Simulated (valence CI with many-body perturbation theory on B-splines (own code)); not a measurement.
The numbers below are computed, except where a source is named.
## Ra⁵⁵⁺: magnetic and hyperfine properties of the levels

Method: configuration interaction combined with many-body perturbation theory (CI+MBPT): five valence electrons over a frozen Dirac-Fock core [Ar] 3d10, a basis of 9 s, 9 p, 8 d, 6 f, 3 g, 1 h functions for each j, with the one-electron correlation potential Σ1, the two-electron term Σ2, the three-electron term Σ3, Breit, model QED; selected CI, second order for the rest (own B-spline code, finite nucleus).

No measured spectrum was set against this ion. As an estimate, large intervals hold to a few tenths of a per cent, small ones and those within an open d or f shell to about a per cent. Among the levels kept, up to 350 cm⁻¹ of a level comes from second order outside the variational space, and about a tenth of that is noise between levels of different J, which matters for small intervals.

A/g_I is the dipole constant over the nuclear g factor μ/I (μ in nuclear magnetons, uniformly magnetised nucleus), B/Q the quadrupole constant per barn. Both hold the static response of the core; the bare values leave it out. Large factors of s and p1/2 electrons are usually good to 5 to 10 %; those of open d and f shells near neutrality can be off by tens of per cent, and small factors of p3/2, d and f electrons come from cancelling terms and can be off by a factor of two or in sign, in half-filled shells by more. B is blank for J = 1/2, where it vanishes, and for nearly pure S terms. Energies count from the lowest level.

Levels are named by their leading jj configuration (3d3/2^4 stands for four electrons in 3d with j = 3/2), which in mixed levels can hold well under half, so a name can repeat and another be missing. Letters in brackets count levels of one name in rising energy.

| Level | E (× 10³ cm⁻¹) | g | A/g_I (MHz) | A/g_I bare | B/Q (MHz/b) | B/Q bare |
| --- | --- | --- | --- | --- | --- | --- |
| (4s^2 4p1/2^2 4p3/2) J=3/2 | 0.00 | 1.343 | 114000 | 109000 | 234000 | 228000 |
| (4s^2 4p1/2^2 4d3/2) J=3/2 | 1654.0 | 0.784 | 58400 | 58800 | 41500 | 41200 |
| (4s^2 4p1/2 4p3/2^2) J=3/2 | 1892.9 | 1.459 | -139000 | -136000 | 16100 | 15700 |
| (4s^2 4p1/2 4p3/2^2) J=5/2 | 1948.3 | 1.192 | 370000 | 360000 | -672 | -632 |
| (4s^2 4p1/2 4p3/2^2) J=1/2 | 2019.9 | 0.655 | 1390000 | 1350000 |  |  |
| (4s^2 4p1/2^2 4d5/2) J=5/2 | 2134.2 | 1.200 | 27500 | 27900 | 31200 | 31000 |
| (4s 4p1/2^2 4p3/2^2) J=5/2 | 2997.8 | 1.465 | 871000 | 847000 | 46300 | 45100 |
| (4s 4p1/2^2 4p3/2^2) J=1/2 | 3155.4 | 2.052 | 3860000 | 3750000 |  |  |
| (4s 4p1/2^2 4p3/2^2) J=3/2 | 3171.4 | 1.176 | -615000 | -598000 | -32500 | -31700 |
| (4s^2 4p1/2 4p3/2 4d3/2) J=5/2 [a] | 3536.4 | 0.959 | 277000 | 270000 | -25500 | -24400 |
| (4s^2 4p1/2 4p3/2 4d3/2) J=3/2 [a] | 3544.4 | 0.900 | 255000 | 249000 | -143000 | -139000 |
| (4s^2 4p1/2 4p3/2 4d3/2) J=1/2 [a] | 3545.1 | 0.191 | 579000 | 568000 |  |  |
| (4s^2 4p1/2 4p3/2 4d3/2) J=7/2 | 3594.2 | 1.024 | 272000 | 265000 | 262000 | 255000 |
| (4s^2 4p1/2 4p3/2 4d3/2) J=5/2 [b] | 3746.5 | 1.161 | -16300 | -15600 | 246000 | 240000 |
| (4s^2 4p1/2 4p3/2 4d3/2) J=3/2 [b] | 3766.4 | 1.194 | 39300 | 37900 | 20000 | 19100 |
| (4s^2 4p1/2 4p3/2 4d3/2) J=1/2 [b] | 3775.5 | 1.696 | 590000 | 571000 |  |  |
| (4s^2 4p3/2^3) J=3/2 | 3922.9 | 1.312 | 117000 | 113000 | -251000 | -244000 |
| (4s^2 4p1/2 4p3/2 4d5/2) J=7/2 [a] | 3941.8 | 1.308 | -90300 | -87600 | 260000 | 254000 |
| (4s^2 4p1/2^2 4f5/2) J=5/2 | 3956.0 | 0.847 | 5210 | 6530 | 3330 | 2170 |
| (4s^2 4p1/2 4p3/2 4d5/2) J=9/2 | 4005.2 | 1.185 | 205000 | 199000 | 261000 | 255000 |
| (4s^2 4p1/2 4p3/2 4d5/2) J=3/2 [a] | 4008.2 | 1.345 | -222000 | -215000 | -93600 | -91000 |
| (4s^2 4p1/2 4p3/2 4d5/2) J=5/2 [a] | 4029.0 | 1.120 | 291000 | 284000 | -174000 | -169000 |
| (4s^2 4p1/2^2 4f7/2) J=7/2 | 4100.1 | 1.139 | 11300 | 12100 | -3120 | -4830 |
| (4s^2 4p1/2 4p3/2 4d5/2) J=5/2 [b] | 4137.4 | 1.279 | -103000 | -99700 | 11300 | 11300 |
| (4s^2 4p1/2 4p3/2 4d5/2) J=7/2 [b] | 4147.8 | 1.128 | 240000 | 234000 | -6350 | -5710 |
| (4s^2 4p1/2 4p3/2 4d5/2) J=3/2 [b] | 4174.6 | 0.933 | 423000 | 413000 | 25800 | 25200 |
| (4s^2 4p1/2 4p3/2 4d5/2) J=1/2 | 4190.0 | 1.213 | -464000 | -448000 |  |  |
| (4s 4p1/2^2 4p3/2 4d3/2) J=5/2 [a] | 4626.3 | 1.260 | 663000 | 645000 | 73600 | 71600 |
| (4s 4p1/2^2 4p3/2 4d3/2) J=3/2 [a] | 4633.1 | 1.275 | 384000 | 373000 | -594 | -990 |
| (4s 4p1/2^2 4p3/2 4d3/2) J=1/2 [a] | 4635.5 | 2.370 | 2120000 | 2060000 |  |  |
| (4s 4p1/2^2 4p3/2 4d3/2) J=7/2 | 4681.6 | 1.249 | 631000 | 614000 | 248000 | 242000 |
| (4s 4p1/2^2 4p3/2 4d3/2) J=3/2 [b] | 4775.3 | 1.002 | 280000 | 273000 | -131000 | -127000 |
| (4s 4p1/2^2 4p3/2 4d3/2) J=1/2 [b] | 4841.8 | 0.546 | 609000 | 595000 |  |  |
| (4s 4p1/2^2 4p3/2 4d3/2) J=5/2 [b] | 4841.9 | 0.921 | -258000 | -251000 | 163000 | 159000 |
| (4s 4p1/2 4p3/2^3) J=3/2 [a] | 4945.2 | 1.549 | 734000 | 713000 | -206000 | -201000 |
| (4s 4p1/2^2 4p3/2 4d5/2) J=9/2 | 5021.9 | 1.345 | 493000 | 481000 | 262000 | 256000 |
| (4s 4p1/2 4p3/2^3) J=5/2 | 5035.2 | 1.305 | 1110000 | 1080000 | -278000 | -271000 |
| (4s 4p1/2^2 4p3/2 4d5/2) J=5/2 [a] | 5118.2 | 1.377 | 768000 | 747000 | -134000 | -130000 |
| (4s 4p1/2 4p3/2^3) J=1/2 | 5145.5 | 1.360 | -1470000 | -1430000 |  |  |
| (4s 4p1/2 4p3/2^3) J=3/2 [b] | 5156.3 | 1.081 | 193000 | 187000 | -43500 | -42300 |

Time and hardware: the run behind this took 3.7 min (wall time) on one thread of Arm Neoverse V1. The host was shared with other jobs, which can slow a run.
